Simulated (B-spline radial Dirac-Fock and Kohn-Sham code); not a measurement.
In the model described below, an M3 (3p3/2) vacancy in the At⁺ ion, configuration [Xe] 4f14 5d10 6s2 6p4, lives for 0.059 fs, which corresponds to a natural width of 11.2 eV. Out of 1000 such holes, about 7.5 decay by emitting a photon, 814 by a Coster-Kronig transition that moves the hole within the M shell, and the rest by ordinary Auger emission. The strongest X-ray line is Mγ (M3-N5) at 2912.2 eV, with 58 % of the radiative rate. The strongest electron group is M3-M5N7 near 380 eV, with 28 % of the non-radiative rate. The Coster-Kronig yields by final subshell (the deeper hole where both stay in the shell) are M4 0.069, M5 0.745. Independent-particle models tend to overestimate Coster-Kronig rates.

Calculated with a radial finite-basis atomic code, using a relativistic independent-particle model: LDA orbitals of the hole state, radiative multipoles to third order, Auger rates from the Coulomb interaction with a continuum orbital, Dirac-Fock energies.
